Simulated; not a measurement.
Input (BLYP/def2-TZVPD):

Input:
```yaml
crystal:
  periodic: [false, false, false]
  atoms:
    - {symbol: Si, position_ang: [0.02140107, 1.02022011, 0.84664514]}
    - {symbol: H, position_ang: [-0.40794717, 1.93007904, -0.32552620]}
    - {symbol: Si, position_ang: [0.00549076, -0.85528764, -0.60906971]}
    - {symbol: H, position_ang: [0.94334175, -0.85267924, -1.79613590]}
    - {symbol: H, position_ang: [-1.29793525, -1.23844494, -1.27462855]}
    - {symbol: H, position_ang: [0.38605502, -2.14800945, 0.07023460]}
basis:
  gaussian:
    orbitals: def2-TZVPD
hamiltonian:
  xc: {name: BLYP}
total_charge: -1
magnetization: {spin_polarized: true, initial_magnetization: 1}
output: {forces: true}
```

Output:

```
Functional definition: BLYP
integrals: 0.04 GiB planned
754 factors; their error is unknown
mean field: 0.40 GiB planned
mean field evaluation 1: about -15818.8206 eV, gradient 1.1e1 eV
mean field evaluation 2: about -15819.0710 eV, gradient 9.5e0 eV
mean field evaluation 4: about -15819.8389 eV, gradient 6.0e-1 eV
mean field evaluation 8: about -15819.8313 eV, gradient 1.2e-2 eV
mean field evaluation 16: about -15819.8313 eV, gradient 3.4e-5 eV
mean field -15819.83128380 eV, -581.3680766129 hartree, gradient 3.4e-5 eV, S^2 0.754222; 0 other end points of the search recorded, 0 dependent functions left out
the calculation of the forces begins
reference -15819.83162728 eV, -581.3680892355 hartree; 17, 16 occupied and 105, 106 virtual orbitals, 754 factors
Total energy: -15819.83162728 eV, -581.3680892355 hartree
Atom 0 at     0.021401     1.020220     0.846645 Å, force     0.034050     0.033816     0.171350 eV/Å
Atom 1 at    -0.407947     1.930079    -0.325526 Å, force    -0.036172     0.092322    -0.087162 eV/Å
Atom 2 at     0.005491    -0.855288    -0.609070 Å, force     0.004129     0.044056     0.050332 eV/Å
Atom 3 at     0.943342    -0.852679    -1.796136 Å, force     0.099056    -0.003887    -0.124971 eV/Å
Atom 4 at    -1.297935    -1.238445    -1.274629 Å, force    -0.136171    -0.044374    -0.070238 eV/Å
Atom 5 at     0.386055    -2.148009     0.070235 Å, force     0.035108    -0.121933     0.060688 eV/Å
Dipole moment:    -0.007018    -0.315033    -0.263196 e Å
```
